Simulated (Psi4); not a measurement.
C₄H₆NO, charge -1, singlet, at a GFN2-xTB geometry (a state made from the parent by changing its charge) (a gas-phase anion, which may not be bound at this level). Base run: Psi4 with B3LYP/STO-3G.

The Psi4 input:
```
memory 2 GB

molecule {
-1 1
  O     1.94574608   -0.64293243   -0.49752136
  C     0.76467374   -0.34890685   -0.25449092
  C     0.39748364    1.11126077    0.23529176
  C    -1.03841632    0.95237089    0.69813773
  C    -1.47494887   -0.36740426    0.00178293
  N    -0.29452621   -1.09766790   -0.35253016
  H     0.48509318    1.79318743   -0.61631695
  H     1.08203820    1.44488564    1.01748495
  H    -1.08243356    0.82731291    1.78409789
  H    -1.68815374    1.78924854    0.42315690
  H    -2.07245548   -0.13772769   -0.90271006
  H    -2.12112673   -0.97369554    0.65784046
}

set basis sto-3g

energy('b3lyp')
print_variables()
```

Each row names what was changed in the base input (with any setting that the change needs).

| change | ΔE vs base (mEh) | SCF cycles | grid points | basis functions |
|---|---|---|---|---|
| base | 0.000 | 9 | 251801 | 36 |
| scf_initial_accelerator = none | 0.000 | 9 | 251801 | 36 |
| guess = sap | 0.000 | 10 | 251801 | 36 |
| df_basis_scf = cc-pvqz-jkfit | 1.566 | 9 | 251801 | 36 |
| scf_type = direct | 1.753 | 13 | 251801 | 36 |
| scf_type = mem_df | 0.000 | 9 | 251801 | 36 |
| guess = core | 0.000 | 15 | 251801 | 36 |
| scf_type = dfdirj+cosx | -0.293 | 10 | 251801 | 36 |
| dft_spherical_points = 110 | 0.039 | 9 | 91882 | 36 |
| guess = sapgau | 0.000 | 10 | 251801 | 36 |
| dft_radial_scheme = multiexp | 0.001 | 9 | 268499 | 36 |
| guess = huckel | 0.000 | 13 | 251801 | 36 |
| d_convergence = 1e-8 | 0.000 | 12 | 251801 | 36 |

A gas-phase anion may not be bound at this level; its values then depend on the basis.
